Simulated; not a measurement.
All-electron atom: C2+ in [He] 2s2 (the NIST ground configuration). Calculated with a radial shooting solver on a logarithmic mesh with Libxc functionals: non-relativistic Kohn-Sham, LDA (Slater exchange, Perdew-Wang correlation), spin-polarised, spherical densities, point nucleus.

Unscreened Slater integrals over Kohn-Sham orbitals (hartree). They are taken over the spin-up orbitals. Empty in this configuration: 2p.

| integral | value |
|---|---|
| F0(2s,2s) | 0.66174 |
| F0(2s,1s) | 0.92927 |
| G0(2s,1s) | 0.075721 |
| F0(2s,2p) | 0.67397 |
| G1(2s,2p) | 0.41223 |
| F0(1s,1s) | 3.4667 |
| F0(1s,2p) | 0.96490 |
| G1(1s,2p) | 0.11808 |
| F0(2p,2p) | 0.69360 |
| F2(2p,2p) | 0.32494 |

Run time: the calculation behind this took 0.06 s (wall time) on one thread (processor not recorded).
